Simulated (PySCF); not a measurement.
Level of theory: PySCF, delta-SCF UKS SCAN, pcX-2 on the ionised atom, pcseg-1 elsewhere, spin-free X2C. Geometries: GFN2-xTB; isolated species, one conformer each. Values against the vacuum level.

Problem. Order these sites by rising C 1s binding energy.
A. C4 in `[CH3:1][n:2]1[cH:3][cH:4][cH:5][cH:6]1`
B. C1 in `[H]/[N:6]=[CH:5]/[CH:4]=[CH:3]\[CH:2]=[CH2:1]`
C. C4 in `[H]/[N:6]=[C:4](\[C:3]#[C:2][CH3:1])[CH3:5]`
D. C4 in `[SiH3:1][SiH2:2][CH:3]1[CH:4]=[CH:5]1`
E. C1 in `[H]/[P:4]=[P:3]\[CH:2]=[CH2:1]`
F. C3 in `[H]/[N:6]=[C:4](/[CH2:3][C:2]#[CH:1])[CH3:5]`

Solution. A (289.50 eV), B (290.02 eV), E (290.48 eV), D (290.76 eV), F (291.55 eV), C (292.29 eV).

The highest is bonded to N (double bond) and 2 C, the lowest to 2 C (aromatic in the SMILES) and H; the range is 2.79 eV.

Problem. Rank by computed N 1s binding energy, lowest first.
A. Nitrogen in `[H]/N=C(/C)C#CC`
B. Nitrogen in `Cn1cccc1`
C. Nitrogen in `[H]/N=C(\C)CC#C`

Solution. A (403.83 eV), C (404.32 eV), B (405.99 eV).

From the lowest up, the atoms are bonded to: C (double bond) and H (403.83); C (double bond) and H (404.32); 2 C (aromatic in the SMILES) and C (405.99).

1 of these hole states is spin-contaminated (⟨S²⟩ 0.90, against 0.75; counted from 0.85) and less certain.

Timing: 6 timed runs behind this (inputs of 8 to 13 atoms) took 22 to 97 s of wall time each (median 52 s), on one thread of various Arm Neoverse and Intel Xeon processors (where recorded). Some hosts were shared, so the times are rough.
